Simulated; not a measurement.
The gradient vanishes at this geometry of H4Mn, reached from a start meant as MnH4.

```xyz
5

Mn     0.1545    -0.4595     0.0236
H      1.1851     0.9484    -0.0025
H      0.3723     1.2273    -0.0385
H     -1.2493     0.2249    -0.0478
H     -0.4625    -1.9411     0.0651
```
Charge 0, spin multiplicity 4.

### Question
Minimum or saddle, according to PBE0/def2-TZVP, unrestricted?

### Answer
Minimum. Harmonic wavenumbers (cm⁻¹): 405, 561, 584, 618, 951, 1594, 1774, 1795, 2779. Two hydrogens have paired up, so this is a dihydrogen complex of MnH2 rather than a tetrahydride. Only multiplicities 2 and 4 were tried; the sextet, which is the ground state of MnH2 itself, was not run, so this quartet need not be the lowest spin state. <S²> is 4.04 against 3.75 for a pure state.
